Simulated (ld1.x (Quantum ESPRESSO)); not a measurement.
**Pseudopotential generation for hydrogen (H): TM, LDA (PZ), scalar-relativistic.**

```
Element                 : H
Generator               : ld1.x (Quantum ESPRESSO) 7.5
Type                    : norm-conserving Troullier–Martins (Kleinman–Bylander form)
Functional              : LDA (PZ)
Relativity              : scalar-relativistic
Frozen core             : none
Valence charge          : 1
Reference configuration : 1s0.5 (charge +0.5)
Partial waves           : 1s (bound): rc 0.95 bohr
Local potential         : the s channel
Core correction         : none
```

Q: Estimate the cutoffs (Ry, on a coarse ladder) from which the occupation-weighted sum of valence levels, in a spherical-Bessel basis at the reference potential, stays within 10 and 1 mRy of its value at 400 Ry.

A: 21 Ry and 45 Ry.

Q: What does a ghost test show?

A: No extra level below or beside the all-electron valence levels (s, p, d, f tested).

Run time: the run behind this took 0.27 s (wall time) on one thread (processor not recorded).
